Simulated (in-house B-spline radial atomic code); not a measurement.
Whole-atom quantities along the 22-electron series, configuration [Ar] 3d4. Computed with an all-electron radial atomic-structure program (B-spline basis): non-relativistic Hartree-Fock, average of the configuration, point nuclei.

For ions that NIST doesn't list, the configuration is carried over from the isoelectronic series.

This level leaves out relativity, spin-orbit splitting included, which matters for heavy ions.

| ion | Z | E/Z² (Eh) | Σ<r²> (bohr²) | n(0)/Z³ (bohr⁻³) | Lamb diamagnetic shielding (ppm) | repulsion over attraction |
| --- | --- | --- | --- | --- | --- | --- |
| Sg84+ | 106 | -2.4401 | 0.24649 | 0.72181 | 9591.5 | 0.042669 |
| Bh85+ | 107 | -2.4421 | 0.24142 | 0.72197 | 9686.17 | 0.042285 |
| Hs86+ | 108 | -2.4441 | 0.23651 | 0.72212 | 9780.84 | 0.041908 |
| Mt87+ | 109 | -2.4461 | 0.23174 | 0.72228 | 9875.52 | 0.041538 |
| Ds88+ | 110 | ? | ? | ? | ? | ? |
| Rg89+ | 111 | -2.4499 | 0.22263 | 0.72258 | 10064.9 | 0.040816 |
| Cn90+ | 112 | ? | ? | ? | ? | ? |
| Fl92+ | 114 | ? | ? | ? | ? | ? |
| Mc93+ | 115 | -2.4572 | 0.20594 | 0.72315 | 10443.5 | 0.039446 |
| Lv94+ | 116 | -2.4589 | 0.20207 | 0.72329 | 10538.2 | 0.039117 |
| Ts95+ | 117 | -2.4606 | 0.1983 | 0.72342 | 10632.9 | 0.038794 |
| Og96+ | 118 | -2.4623 | 0.19464 | 0.72355 | 10727.6 | 0.038477 |

(1) Fill in the row of Ds88+.

(2) Fill in the row of Cn90+.

(3) Fill in the row of Fl92+.

(4) With what power of Z does the column «Σ<r²> (bohr²)» change over this range?

Answers

(1) E/Z² (Eh): -2.448; Σ<r²> (bohr²): 0.22711; n(0)/Z³ (bohr⁻³): 0.72243; Lamb diamagnetic shielding (ppm): 9970.19; repulsion over attraction: 0.041174.

(2) E/Z² (Eh): -2.4518; Σ<r²> (bohr²): 0.21827; n(0)/Z³ (bohr⁻³): 0.72272; Lamb diamagnetic shielding (ppm): 10159.5; repulsion over attraction: 0.040465.

(3) E/Z² (Eh): -2.4554; Σ<r²> (bohr²): 0.20993; n(0)/Z³ (bohr⁻³): 0.72301; Lamb diamagnetic shielding (ppm): 10348.9; repulsion over attraction: 0.03978.

(4) A fit of the logarithm of its size against log Z from Z = 106 to 118 has slope -2.20. Unscreened non-relativistic hydrogenic orbitals would give -2.

Cost: 12 timed runs behind this took 0.03 to 0.05 s of wall time each (median 0.05 s), on one thread (processor not recorded).
